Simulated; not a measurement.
Isolated molecules relaxed with PBE0-D4/def2-TZVP; ΔE leaves out vibrations. CCSD(T)/CBS adds triple-zeta CCSD(T) − MP2 to the extrapolated MP2 energy (def2 sets, frozen cores). This one scheme is used for every species. DFT in def2-TZVPP. One conformer a species, not always the lowest.

Reaction (cleavage of the Si–B bond): `CO[SiH2]B(O)F` + `CCO` → `CCO[SiH2]OC` + `OBF`

`CO[SiH2]B(O)F`:

Cartesian coordinates in Å:
```
C 0.003 -2.040 -0.136
O -0.258 -0.659 -0.251
Si 0.628 0.502 0.536
B -0.322 2.174 -0.109
O -1.364 2.042 -0.952
F 0.018 3.406 0.249
H 1.008 -2.286 -0.498
H -0.726 -2.582 -0.741
H -0.087 -2.377 0.903
H 2.065 0.417 0.143
H 0.571 0.288 2.012
H -1.536 1.115 -1.154
```

`CCO`:

```xyz
9

C     0.253    0.434   -0.762
C    -0.521   -0.139    0.404
O     0.135   -1.232    1.015
H    -0.307    1.243   -1.240
H     0.452   -0.337   -1.509
H     1.212    0.846   -0.433
H    -1.483   -0.530    0.064
H    -0.736    0.648    1.141
H     0.995   -0.933    1.320
```

`CCO[SiH2]OC`:

Cartesian coordinates in Å:
```
C 1.337 2.307 -0.654
C 0.272 1.240 -0.704
O 0.206 0.580 0.547
Si -1.079 -0.303 1.040
O -1.311 -1.669 0.168
C -0.409 -2.752 0.167
H 2.307 1.866 -0.418
H 1.412 2.814 -1.619
H 1.102 3.049 0.111
H 0.499 0.510 -1.490
H -0.702 1.686 -0.947
H -2.335 0.465 0.861
H -0.779 -0.639 2.453
H 0.480 -2.525 -0.429
H -0.911 -3.617 -0.270
H -0.089 -3.012 1.183
```

`OBF`:

```xyz
5

O     0.636    0.628   -0.458
B    -0.154   -0.070    0.376
F    -0.881   -1.088   -0.081
H     0.605    0.313   -1.368
H    -0.206    0.219    1.531
```

CCSD(T)/CBS gives -137.1 kJ/mol.

Q: Another level gave -139.9 kJ/mol. Which?
A. MP2/def2-TZVPP
B. B2PLYP/def2-TZVPP
C. PBE0-D4/def2-TZVPP
D. r2SCAN-D4/def2-TZVPP

A: B. B2PLYP -139.9, r2SCAN-D4 -131.5, MP2/def2-TZVPP -145.2, PBE0-D4 -122.4 kJ/mol.

Largest T1 diagnostic among the species: 0.013.

From PBE to PBE0 (25 % exact exchange), in def2-TZVPP and without D4, ΔE moves by −8.0 kJ/mol. In def2-TZVPP, CCSD(T) changes the Hartree–Fock value by +20.2 kJ/mol (the triples alone add +2.4 kJ/mol) and MP2 changes it by +12.0 kJ/mol.

CCSD(T)/CBS has its own doubt, a few kJ/mol and more with outer-core shells, so smaller differences from it don't rank the levels.

Wall times of runs on species here (5 to 16 atoms): PBE0-D4/def2-TZVPP single point (4 runs), 1.6 to 4 s each on 2 to 4 threads, plus one NVIDIA H100 GPU for one of the runs; r2SCAN-D4/def2-TZVPP single point (4 runs), 3.1 to 6 s each on 2 to 4 threads, plus one NVIDIA H100 GPU for one of the runs; PBE0-D4/def2-TZVP relaxation (4 runs), 14 to 62 s each on 2 to 4 threads, plus one NVIDIA H100 GPU for one of the runs; PBE0-D4/def2-TZVP vibrational analysis (3 runs), 33 to 77 s each on 2 to 3 threads, plus one NVIDIA H100 GPU for one of the runs. The processor was Arm Neoverse V1 (where recorded). Some hosts and some GPUs were shared with other jobs. The program was a development build.
